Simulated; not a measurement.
Method: the program with frozen-core CCSD(T)/aug-cc-pVTZ // r2SCAN-D4/def2-TZVPD. The geometry is that of the parent before the electron was removed.

Input:
```yaml
crystal:
  periodic: [false, false, false]
  atoms:
    - { symbol: C, position_ang: [-0.317523, -0.01696, -0.029156] }
    - { symbol: N, position_ang: [0.994582, -0.532119, -0.216993] }
    - { symbol: H, position_ang: [-1.061775, -0.722075, -0.448022] }
    - { symbol: H, position_ang: [-0.58046, 0.972343, -0.528489] }
    - { symbol: H, position_ang: [-0.680217, 0.147109, 1.037955] }
    - { symbol: H, position_ang: [1.645394, 0.151701, 0.184703] }
basis:
  gaussian: { orbitals: aug-cc-pVTZ }
correlation:
  method: ccsd_t
magnetization:
  spin_polarized: true
  initial_magnetization: 1
```

Output:

```
WARN dft: RAYON_NUM_THREADS=2 ignored (pool sized by the plan → 2); use --threads N
Functional definition: HF
1034 factors; integrals over basis functions are off by at most 1.1e-3 eV
mean field evaluation 1: about -2572.4867 eV, gradient 1.9e1 eV
mean field evaluation 2: about -2572.4877 eV, gradient 1.9e1 eV
mean field evaluation 4: about -2574.7768 eV, gradient 2.8e0 eV
mean field evaluation 8: about -2574.8911 eV, gradient 1.4e-1 eV
mean field evaluation 16: about -2574.8776 eV, gradient 8.4e-1 eV
mean field evaluation 32: about -2572.7436 eV, gradient 5.0e-3 eV
mean field -2574.89143261 eV, -94.6255148244 hartree, gradient 2.2e-6 eV, S^2 0.763153; 1 other end points of the search recorded, 0 dependent functions left out
determinant -2574.89143261 eV, -94.6255148244 hartree, with singles and doubles -2585.71682066 eV, -95.0233404973 hartree
determinant -2572.74363670 eV, -94.5465847806 hartree, with singles and doubles -2583.63680654 eV, -94.9469013883 hartree
2 core orbitals not correlated
reference -2574.89143261 eV, -94.6255148244 hartree; 7, 6 occupied and 175, 176 virtual orbitals, 1034 factors
second order -9.87617321 eV of doubles, -0.00000000 eV of singles
cycle   1  -10.64456686 eV  change   -8.8e-1 eV  update   2.2e-2
cycle   2  -10.66946076 eV  change   -2.5e-2 eV  update   5.5e-3
cycle   3  -10.67098326 eV  change   -1.5e-3 eV  update   2.8e-3
cycle   4  -10.67141495 eV  change   -4.3e-4 eV  update   1.1e-3
cycle   5  -10.67207108 eV  change   -6.6e-4 eV  update   5.1e-4
cycle   6  -10.67234689 eV  change   -2.8e-4 eV  update   2.3e-4
cycle   7  -10.67243328 eV  change   -8.6e-5 eV  update   8.8e-5
cycle   8  -10.67247278 eV  change   -4.0e-5 eV  update   3.2e-5
cycle   9  -10.67247312 eV  change   -3.4e-7 eV  update   1.3e-5
perturbative correction -0.38635526 eV, -0.0141982941 hartree
Total energy: -2585.95026100 eV, -95.0319192717 hartree
```

Cost: about 80 core-seconds (a rough figure).
